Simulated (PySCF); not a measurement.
Screening by computed properties: pick the candidate that meets the target.

All species are isolated and taken at one optimised geometry, non-relativistic unless stated. Electronic properties by PySCF.

The conformers computed, where there is a choice (atom-mapped SMILES and torsion angles):
- `[CH2:1]=[CH:2][c:3]1[cH:4][c:5]([SiH2:6][S:7][SiH3:8])[n:9][nH:10]1`: C1–C2–C3–C4 1°, C4–C5–Si6–S7 -106°, C5–Si6–S7–Si8 -35°
- `[CH3:1][C:2](=[S:3])[C@@H:4]1[CH:5]=[CH:6][C@@H:7]1[NH:8][CH:9]=[O:10]`: C1–C2–C4–C5 -156°, C6–C7–N8–C9 174°, C7–N8–C9–O10 -5°
- `[CH3:1][c:2]1[cH:3][p:4][c:5]([N:6]([CH3:7])[CH3:8])[s:9]1`: P4–C5–N6–C7 -165°
- `[CH3:1][S:2][c:3]1[p:4][cH:5][p:6][cH:7][c:8]1[CH3:9]`: C1–S2–C3–P4 0°
- `[CH3:1][O:2][C:3](=[O:4])[c:5]1[o:6][cH:7][p:8][c:9]1[C:10]([CH3:11])=[O:12]`: C1–O2–C3–O4 5°, O2–C3–C5–O6 -130°, P8–C9–C10–C11 23°

The conformers of `CN=P1(C[SiH3])CCCC1` and `C=NCC(C)(C)C[SiH2]P` aren't listed.

(1) Wanted: dipole moment above 4 D (PBE0/pcSseg-1) and smallest rotational constant below 0.6 GHz (GFN2-xTB), at GFN2-xTB geometries. Which candidate meets both?
A. `CSc1pcpcc1C`
B. `Cc1cpc(N(C)C)s1`
C. `COC(=O)C1=C(C(C)=O)P=CO1`
D. `CC(=S)[C@@H]1C=C[C@@H]1NC=O`
E. `C=CC1=CC([SiH2]S[SiH3])=NN1`

(2) Wanted: HOMO energy above -5.5 eV (PBE0/pcSseg-1) and HOMO–LUMO gap below 6.7 eV (PBE0/pcSseg-1), at GFN2-xTB geometries. Which candidate meets both?
A. `C=Cc1cc([SiH2]S[SiH3])n[nH]1`
B. `P[SiH2]CC(CN=C)(C)C`
C. `CC(=S)[C@@H]1C=C[C@@H]1NC=O`
D. `CN=P1(C[SiH3])CCCC1`
E. `Cc1cpc(N(C)C)s1`
F. `CSc1pcpcc1C`

Answers

(1) E. Computed values:
| species | dipole moment | smallest rotational constant |
| --- | --- | --- |
| CSc1pcpcc1C | 1.79 D | 0.552 GHz |
| CC(=S)[C@@H]1C=C[C@@H]1NC=O | 2.08 D | 0.845 GHz |
| Cc1cpc(N(C)C)s1 | 2.38 D | 0.661 GHz |
| COC(=O)C1=C(C(C)=O)P=CO1 | 2.89 D | 0.490 GHz |
| C=CC1=CC([SiH2]S[SiH3])=NN1 | 4.63 D | 0.394 GHz |

(2) E. Computed values:
```
                     species  HOMO energy  HOMO–LUMO gap
         P[SiH2]CC(CN=C)(C)C     -7.22 eV        6.90 eV
C=Cc1cc([SiH2]S[SiH3])n[nH]1     -6.86 eV        5.64 eV
 CC(=S)[C@@H]1C=C[C@@H]1NC=O     -6.41 eV        4.24 eV
                 CSc1pcpcc1C     -6.31 eV        4.42 eV
         CN=P1(C[SiH3])CCCC1     -5.66 eV        6.46 eV
             Cc1cpc(N(C)C)s1     -5.31 eV        4.88 eV
```

Cost: 7 timed runs behind this (PBE0/pcSseg-1 NMR shielding; inputs of 17 to 25 atoms) took 55 s to 3.8 min of wall time each (median 2 min), on one thread of various AMD EPYC, Arm Neoverse and Intel Xeon processors (where recorded). Some hosts were shared with other jobs, which can slow a run.
